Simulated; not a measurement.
Family: H-ended zinc-blende InN [110] rods of face-fused cages. All species are isolated molecules in the gas phase. Each species was relaxed from one start; no search for lower structures was made at this level. In the def2 sets, heavy atoms carry core potentials.

Calculation: the program with PBE-D3(BJ)/def2-SVP.

| species | vertical ionisation energy (Delta-SCF) (eV) | HOMO (eV) | HOMO–LUMO gap (eV) | vertical electron affinity (Delta-SCF) (eV) |
|---|---|---|---|---|
| In7N7H20 rod of 2 cages | 7.51 | -5.51 | 3.48 | – |
| In11N11H28 rod of 4 cages | 6.80 | -5.03 | 2.28 | – |
| In15N15H36 rod of 6 cages | ? | -4.73 | 1.57 | 1.71 |
| In19N19H44 rod of 8 cages | 6.09 | -4.48 | 1.04 | 2.06 |
| In23N23H52 rod of 10 cages | ? | -4.29 | ? | ? |

Problem. Complete the blanks.

Solution. 
- In15N15H36 rod of 6 cages, vertical ionisation energy (Delta-SCF) (eV): 6.40
- In23N23H52 rod of 10 cages, vertical ionisation energy (Delta-SCF) (eV): 5.85
- In23N23H52 rod of 10 cages, HOMO–LUMO gap (eV): 0.62
- In23N23H52 rod of 10 cages, vertical electron affinity (Delta-SCF) (eV): 2.32
